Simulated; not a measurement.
Total energies of ZnMe(CCH) (C₃H₄Zn) from the program at PBE0-D4/def2-TZVP, gas phase (1 Eh = 27.2114 eV = 2625.5 kJ/mol). The reference geometry is relaxed at B3LYP-D4/def2-SVP.

```
atom   x (Å)   y (Å)   z (Å)
 Zn1  -0.024  -0.013   0.019
  C2  -1.446  -0.742   1.119
  H3  -1.943  -1.587   0.614
  H4  -2.212   0.021   1.333
  H5  -1.054  -1.107   2.082
  C6   1.367   0.701  -1.057
  C7   2.262   1.161  -1.750
  H8   3.050   1.566  -2.360
```

| state | geometry | energy (Eh) |
| --- | --- | --- |
| charge 0 singlet | reference | -1895.70051 |
| charge 1 doublet | reference | -1895.33263 |
| free Zn atom (singlet) | – | -1779.14424 |
| free C atom (triplet) | – | -37.80537 |
| free H atom (doublet) | – | -0.50104 |

Task: Work out the vertical ionisation energy to the doublet.

Result: E(charge 1 doublet) − E(charge 0 singlet) = -1895.33263 − (-1895.70051) = 0.36788 Eh = 10.01 eV. For comparison, −ε of the highest occupied level is 7.82 eV at this level, 2.19 eV less.

Task: What is the binding energy per atom against free atoms?

Result: Atoms: 1 × (-1779.14424) + 3 × (-37.80537) + 4 × (-0.50104) = -1894.56451 Eh. Binding: -1894.56451 − (-1895.70051) = 1.13600 Eh = 30.91 eV, or 3.86 eV for each of 8 atoms (no zero-point energy, no counterpoise term).

Time and hardware: of two timed runs behind this (PBE0-D4/def2-TZVP single point; inputs of 8 atoms), the shorter took 5 s of wall time and the longer 30 s, on 4 threads of Intel Xeon at 2.5 GHz. Launch command: `dft run in.yaml --threads 4 --pin off --events-out ev --progress --plain --max-ram 3916MiB`. The hosts were shared, and the program was a development build.
